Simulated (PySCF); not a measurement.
# Two-component Hartree-Fock for Ra⁷⁷⁺ (radium, charge +77)

Start: [Ne] 3s1; 3s1/2 filled at m_j = +1/2. Calculated with PySCF 2.14 in an uncontracted even-tempered set (17 s from 31 bohr⁻², ratio 2.4; 14 p from 40 bohr⁻², ratio 2.4; 4 d from 130 bohr⁻², ratio 2.6; 4 f from 190 bohr⁻², ratio 2.6): generalised Hartree-Fock with the X2C-1e Hamiltonian and a Gaussian nucleus; one run each with spin-orbit coupling (SO) switched off, then screened by Boettger's factors.

```tsv
spinor shell	electrons	ε, spin-free (eV)	ε, screened SO (eV)	weight of nominal j (screened SO)	rms radius, screened SO (bohr)
1s1/2	2	-112171.5	-112127.5	1.000	0.0163
2s1/2	2	-26547.7	-26536.7	1.000	0.0650
2p1/2	2	-23565.8	-25889.7	1.000	0.0546
2p3/2	4	-23565.8	-22719.4	1.000	0.0632
3s1/2	1	-10902.3	-10900.4	1.000	0.156
```

| quantity | spin-free | screened SO |
| --- | --- | --- |
| E (hartree) | -16724.48635 | -16772.58758 |
| M_J | 1/2 | 1/2 |
| ⟨J²⟩ | 0.750 | 0.750 |
| ⟨L²⟩ | 0.000 | 0.077 |
| ⟨S²⟩ | 0.750 | 0.827 |

Each row is a mean over spinors that exchange with the open shell spreads, by up to 23.312 eV (1s1/2).

Breit and QED terms are absent; they matter most for the inner s and p1/2 levels.

Densities and radii are taken from the X2C orbitals without a picture-change correction, which distorts them close to the nucleus.

Without spin-orbit coupling the j labels of p, d and f shells carry no meaning; the spin-free column gives the mean over the occupied spinors of each nl shell.
